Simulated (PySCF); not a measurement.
Ga(F)3(NH3) (F3GaH3N), SMILES N.[F][Ga]([F])[F] (of its parts, which are bonded in the computed structure), neutral, multiplicity 1. Atoms are numbered in the order given.

```xyz
8

Ga     0.0000     0.0000     0.1972
F      1.4974     0.8645     0.5004
F      0.0000    -1.7291     0.5004
F     -1.4974     0.8645     0.5004
N      0.0000     0.0000    -1.8557
H     -0.8302     0.4793    -2.2119
H      0.0000    -0.9586    -2.2119
H      0.8302     0.4793    -2.2119
```
Charge 0, spin multiplicity 1.

Geometry: r2SCAN-D4/def2-SVP. The structure was generated by enumeration; whether it is a known compound was not checked.

Method: r2SCAN/def2-TZVP (PySCF).

The total energy is -2281.12138 hartree. The point group comes out as C3v and the highest occupied level is -8.75 eV. The lowest empty level comes out as -1.03 eV and the orbital gap comes out as 7.72 eV. The dipole moment comes out as 6.46 D and the quadrupole, principal values (traceless, Buckingham form, about the centre of nuclear charge) is -9.01, -9.01, 18.01 D·Å. The mean static polarisability is 32.5 bohr³ (4.82 Å³). The polarisability, principal values comes out as 32.2, 32.2, 33.3 bohr³.
